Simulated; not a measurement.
Results of a calculation; reference values are marked as such.
All-electron atom: the berkelium ion Bk3+ in [Rn] 5f8. Code: a radial shooting solver on a logarithmic mesh with Libxc functionals. Model: Dirac Kohn-Sham, RPBE, spin-unpolarised, spherical densities, finite nucleus; open shells are shared between the two j in proportion to 2j + 1; Fermi nuclear charge, rms radius 5.82 fm (estimated from 0.836 A^(1/3) + 0.57 fm).

Radial electron density D(r) = 4 pi r^2 rho(r):

```
   r/bohr * D(r) (the largest magnitude, 190, reaches the edge; | marks zero)
 0.001324 |           *
 0.001809 |                 *
 0.002471 |                       *
 0.003376 |                               *
 0.004611 |                                      *
   0.0063 |                                           *
 0.008607 |                                            *
  0.01176 |                                         *
  0.01594 |                                      *
  0.02177 |                                         *
  0.02974 |                                                  *
  0.04063 |                                                      *
  0.05551 |                                               *
  0.07583 |                                             *
   0.1036 |                                                     *
   0.1415 |                                             *
   0.1934 |                                 *
   0.2642 |                                       *
   0.3609 |                           *
    0.493 |              *
   0.6735 |            *
   0.9202 |       *
    1.257 |    *
    1.717 | *
    2.346 |*
    3.205 *
    4.379 *
    5.982 *
```

D(r) has 4 maxima, at r = 0.00795, 0.0390, 0.110, 0.268 bohr, and minima at 0.0167, 0.0683, 0.192 bohr, inside which lie 2.10, 10.80, 30.17 electrons.

Timing: the calculation behind this took 0.28 s of wall time on one thread (processor not recorded).
